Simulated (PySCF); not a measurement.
Reading a saddle point

A first-order saddle point of CH8FNSi, closed shell, PBE0-D4/def2-TZVP, with one imaginary mode of 954i cm⁻¹:

```csv
atom,x (Å),y (Å),z (Å)
Si1,-0.1428,0.6747,0.2798
C2,0.5837,-1.2802,0.5514
H3,-0.9972,1.0189,1.4368
H4,1.2148,1.1778,0.6702
N5,-0.2623,1.3736,-1.2572
H6,-0.6418,-1.0503,0.0896
F7,-1.6467,-0.5027,-0.2850
H8,0.8725,-1.1291,1.5917
H9,1.4504,-1.2353,-0.1050
H10,0.1890,-2.3058,0.4930
H11,0.4285,2.0185,-1.5971
H12,-1.0481,1.2402,-1.8680
```

PySCF 2.14 with density fitting (its default auxiliary sets; JK sets also for MP2 and CCSD(T)); basis: def2-TZVPP and def2-QZVPP; cores frozen in the correlated methods. Extrapolation: Hartree–Fock as exp(−7.88 √X), correlation as X^−2.97.

(1) Which contacts change along the imaginary mode, and what lies on either side? (Judge from chemistry; the calculation decides.)

(2) Which side is lower, and how far does the saddle lie above each? (Judge from chemistry; the value comes from the calculation.)

No T1 diagnostic of these runs exceeds 0.012.

Answers

(1) By the calculation: The step is CH₇NSi ([CH3][SiH2][NH2]) + HF → SiNH₄F ([NH2][SiH2][F]) + CH₄, with the molecules in contact on both sides. Shortening one way: Si1–F7, C2–H6; lengthening the same way: Si1–C2, H6–F7.
```tsv
pair	one side (Å)	saddle (Å)	other side (Å)
Si1–F7	3.48	1.99	1.61
C2–H6	3.09	1.33	1.09
Si1–C2	1.86	2.10	4.32
H6–F7	0.96	1.20	2.59
```

(2) By the calculation: The side with Si1–F7, C2–H6 short is lower by 27.74 kcal/mol; the saddle lies 69.09 kcal/mol above it and 41.34 kcal/mol above the other (CCSD(T) at an estimated basis limit (MP2 extrapolated from triple and quadruple zeta, plus CCSD(T) − MP2 in triple zeta); electronic energies).

Labels in which every atom is bracketed show which atoms are joined, not bond orders.

For scale, one of the runs: CCSD(T)/def2-TZVPP, 247 basis functions, launched by `OMP_NUM_THREADS=4 python run.py`. The run took 7.4 min on 4 CPU threads of an AMD EPYC 9R45 (shared host), with 5.4 GiB of host memory at its peak.
